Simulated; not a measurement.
Two structures of C$_{5}$H$_{12}$OZn, closed shell, reached by relaxing down either side of one saddle point (PBE0-D4/def2-TZVP). Energies are electronic, without zero-point energy. Program: an electronic-structure code. Basis: def2-TZVPP and def2-QZVPP. Cores are frozen in the correlated methods. The 3s and 3p shells of Cu and Zn are frozen; filled d shells are correlated. Extrapolation: Hartree–Fock as exp(−7.88 √X), correlation as X^−2.97. First:

| atom | x (Å) | y (Å) | z (Å) |
| --- | --- | --- | --- |
| Zn1 | -1.2327 | -0.9684 | -1.1298 |
| C2 | -0.9233 | -2.6819 | -0.2353 |
| C3 | -1.5960 | 0.5167 | -2.3538 |
| O4 | -0.5601 | 0.3797 | 0.7606 |
| C5 | 0.5536 | 0.7791 | 1.0226 |
| C6 | 0.8359 | 1.5021 | 2.3040 |
| C7 | 1.7103 | 0.5547 | 0.0927 |
| H8 | -1.4429 | -2.7080 | 0.7271 |
| H9 | -1.2639 | -3.5368 | -0.8247 |
| H10 | 0.1431 | -2.8274 | -0.0325 |
| H11 | -0.6723 | 1.0255 | -2.6489 |
| H12 | -2.2331 | 1.2607 | -1.8664 |
| H13 | -2.0965 | 0.1942 | -3.2703 |
| H14 | 1.7089 | 1.0711 | 2.8016 |
| H15 | -0.0312 | 1.4679 | 2.9604 |
| H16 | 1.0844 | 2.5442 | 2.0792 |
| H17 | 2.2111 | -0.3723 | 0.3916 |
| H18 | 1.3599 | 0.4400 | -0.9326 |
| H19 | 2.4449 | 1.3589 | 0.1544 |

Second:

```csv
atom,x (Å),y (Å),z (Å)
Zn1,-1.1619,0.6895,-1.4122
C2,0.0254,-1.3045,0.5631
C3,-2.5244,0.5166,-2.7547
O4,0.1070,0.9895,-0.2013
C5,0.6873,0.0650,0.6852
C6,0.5099,0.5992,2.1028
C7,2.1713,-0.0475,0.3511
H8,-1.0435,-1.2314,0.7910
H9,0.1452,-1.6957,-0.4536
H10,0.4619,-2.0340,1.2503
H11,-2.1490,0.8329,-3.7299
H12,-3.3931,1.1290,-2.5050
H13,-2.8497,-0.5228,-2.8340
H14,0.9832,-0.0534,2.8413
H15,-0.5528,0.6828,2.3433
H16,0.9545,1.5933,2.1801
H17,2.6903,-0.7170,1.0424
H18,2.3013,-0.4298,-0.6646
H19,2.6370,0.9384,0.4048
```

Which bonds change from the first to the second?

C₂H₆Zn ([CH3][Zn][CH3]) + C₃H₆O (CC(C)=O) → C₅H₁₂OZn ([CH3][Zn][O][C]([CH3])([CH3])[CH3]); bonds formed: Zn1–O4, C2–C5; bonds broken: Zn1–C2.

Give the saddle point's structure and its height above each. (To be estimated.)

The calculation gives: 105.9 kJ/mol above the first and 185.9 kJ/mol above the second (CCSD(T) at an estimated basis limit (MP2 extrapolated from triple and quadruple zeta, plus CCSD(T) − MP2 in triple zeta)).
```csv
atom,x (Å),y (Å),z (Å)
Zn1,-0.9268,0.2935,-1.0330
C2,-0.3014,-1.3354,0.2318
C3,-2.2859,0.3414,-2.4255
O4,0.3495,1.5060,-0.2093
C5,0.7757,0.5584,0.5639
C6,0.4214,0.6815,2.0219
C7,2.1510,0.0250,0.2612
H8,-1.3128,-1.4921,0.6283
H9,-0.1568,-1.9895,-0.6384
H10,0.3885,-1.6853,0.9934
H11,-1.8546,0.6973,-3.3638
H12,-3.0916,1.0241,-2.1459
H13,-2.7138,-0.6489,-2.5928
H14,0.7016,-0.1929,2.6082
H15,-0.6411,0.8875,2.1481
H16,0.9742,1.5486,2.4015
H17,2.4226,-0.8366,0.8702
H18,2.2485,-0.2228,-0.7955
H19,2.8519,0.8401,0.4757
```

T1 diagnostic: at most 0.015.

Labels in which every atom is bracketed show which atoms are joined, not bond orders.

For scale, one of the runs: CCSD(T)/def2-TZVPP, 418 basis functions, launched by `dft run in.yaml --threads 5 --pin off --events-out ev --progress --plain --max-ram 66560MiB --backend cuda --devices 0, --max-vram 37GiB`. Time: 41 s of wall clock on 5 CPU threads of an AMD EPYC 7R13 and a share of one NVIDIA H100; the host was shared. Peak host memory: 0.97 GiB.
